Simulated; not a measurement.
Reactions of `CCCCCCCCCl`.

Gas-phase electronic energies from the program, PBE0-D4/def2-TZVP geometries. CCSD(T)/CBS is the MP2 limit (def2-TZVPP, def2-QZVPP) plus CCSD(T) − MP2 in def2-TZVPP, frozen cores. This one scheme is used for every species. Elements past krypton have def2 core potentials. For I outer-core shells are correlated without core-valence functions, which leaves a few kJ/mol of doubt a bond. One conformer a species, not always the lowest.

```csv
reaction,HF/CBS(def2) (eV)
`CCCCCCCCCl` + `O=CO` → `CCCC(=O)O` + `CCCCCCl`,-0.36
`CCCCCCCCCl` + CH₃OH → `CCCCCCCCO` + `CCl`,0.04
`CCCCCCCCCl` + `CCCCCS` → `CCCCCCCCCCS` + `CCCCl`,0.05
`CCCCCCCCCl` + `[OH][AlH2]` → `[AlH2][O]CCCl` + `CCCCCC`,0.46
`CCCCCCCCCl` + HI → `ClCI` + `CCCCCCC`,0.37
`CCCCCCCCCl` + H₂ → `CCCCl` + `CCCCC`,-0.84
`CCCCCCCCCl` + CH₃NH₂ → `CCCCN` + `CCCCCCl`,-0.05
`CCCCCCCCCl` + HCl → `CCCCCCl` + `CCCCl`,0.07
`CCCCCCCCCl` + CH₃NH₂ → `CCCCNC` + `CCCCCl`,0.20
`CCCCCCCCCl` + H–F → `FCCCl` + `CCCCCC`,0.32
```

Problem. Give the CCSD(T)/CBS values in the same order. (Best estimate.)

Solution. The calculation gave: -0.31, 0.01, 0.04, 0.58, 0.26, -0.59, -0.07, 0.16, 0.22, 0.59 eV.

Largest T1 diagnostic: 0.016, for `O=CO`.

Wall-clock times of runs on species here: PBE0-D4/def2-TZVP vibrational analysis (13 runs), 0.15 s to 3.3 min each. They ran on 2 to 4 threads of various AMD EPYC, Arm Neoverse and Intel Xeon processors (where recorded). Some shared hosts; development build.
